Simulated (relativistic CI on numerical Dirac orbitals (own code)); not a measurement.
## Rf²⁺: sensitivity of the levels to the model

Base calculation: Dirac-Coulomb-Breit CI, orbitals from a KLI potential per configuration, model QED, valence Slater integrals scaled by 0.85, P86 correlation energy added to each configuration.

Configuration list (outside the closed core [Rn]): 5f14 7s2, 5f14 7s 6d, 5f14 6d2, 5f14 7s 7p, 5f14 6d 7p, 5f14 7p2, 5f14 7s 7d, 5f14 6d 7d, 5f14 7s 7f, 5f14 6d 6f, 5f14 7s 8s, 5f14 7d2, 5f14 6d 8s, 5f14 7s 8p, 5f14 6d 7f, 5f14 5g 6d, 5f14 6f2, 5f14 7s 6f, 5f14 7p 7d, 5f14 7s 9s, 5f14 7s 8d, 5f14 6f 7p, 5f14 7s 9p, 5f14 7f2, 5f14 5g2, 5f14 7s 10s, 5f13 7s2 6d, 5f14 7s 5g, 5f14 7s 9d, 5f14 7p 7f, 5f14 6f 8s, 5f14 5g 7p, 5f13 7s2 5g. Double excitations out of closed p, d and f shells are left out; levels of such configurations are missing from the list, as are those of other unlisted configurations, and high levels can miss mixing partners. These lack a partner that the ground configuration has and come out too high: 5f13 7s2 6d, 5f13 7s2 5g.

The lowest level and the first level of each name with at least 55 % of one term (blank where a level has no safe partner in the second run):

| Level | Base (cm⁻¹) | Shift (cm⁻¹) |
| --- | --- | --- |
| 5f14 7s2 1S_0 | 0.0 | 0.0 |
| 5f14 7s 6d 3D_1 | 6342.3 | -459.6 |
| 5f14 7s 6d 3D_2 | 7392.1 | -465.5 |
| 5f14 7s 6d 3D_3 | 12516.2 | -400.8 |
| 5f14 6d2 3F_2 | 19306.4 | -346.1 |
| 5f14 6d2 3F_3 | 22802.6 | -189.3 |
| 5f14 6d2 3F_4 | 26717.0 | -333.9 |
| 5f14 6d2 3P_0 | 26952.3 | -1043.0 |
| 5f14 6d2 3P_1 | 29872.6 | -984.3 |
| 5f14 6d2 3P_2 | 30441.0 | -1191.1 |
| 5f14 6d2 1G_4 | 34244.4 | -1131.4 |
| 5f14 7s 7p 3P°_0 | 36148.6 | +199.3 |
| 5f14 7s 7p 3P°_1 | 38525.8 | +96.9 |
| 5f14 6d 7p 3F°_2 | 47787.2 | -159.8 |
| 5f14 6d2 1S_0 | 48377.0 | -2409.2 |
| 5f14 7s 7p 3P°_2 | 55574.5 | -186.2 |
| 5f14 6d 7p 3F°_3 | 58464.1 | -468.4 |
| 5f14 6d 7p 3P°_0 | 70597.2 | -1094.1 |
| 5f14 6d 7p 3P°_1 | 70671.0 | -1162.9 |
| 5f14 6d 7p 3F°_4 | 72914.7 | -485.2 |
| 5f14 6d 7p 3P°_2 | 74637.6 |  |
| 5f14 6d 7p 1F°_3 | 76177.6 | -938.9 |

For a near-neutral ion this model can misplace configurations by up to about 10,000 cm⁻¹ (more where the count of f electrons changes) and terms by 10 to 25 % of their spread. Rates follow the energies as ν³ (E1, M1) or ν⁵ (E2), so they and the lifetimes can be off by large factors. The fine structure of a lone outer electron comes out too small, for d and f at times inverted, and misplaced configurations move strength between like terms.

(1) One thing was changed in a second run, which moved the levels as shown. Which?
A. valence Slater integrals scaled by 0.75
B. only the first 3 configurations
C. no correlation estimate
D. Breit term removed
E. configuration mixing switched off
F. QED terms removed

Results:

(1) A. Valence Slater integrals scaled by 0.75. Scaling acts on the splittings between terms and on the mixing, and leaves the fine structure of pure LS terms nearly alone; in jj coupling it moves the levels of one term differently.

LS names give the leading component of a level, which can be under half, so a name can repeat, a term be missing and a line seem to break the LS rules.

Two timed runs behind this took 6.4 s of wall time each, on one thread of Arm Neoverse V1. The hosts were shared, so the times are rough.
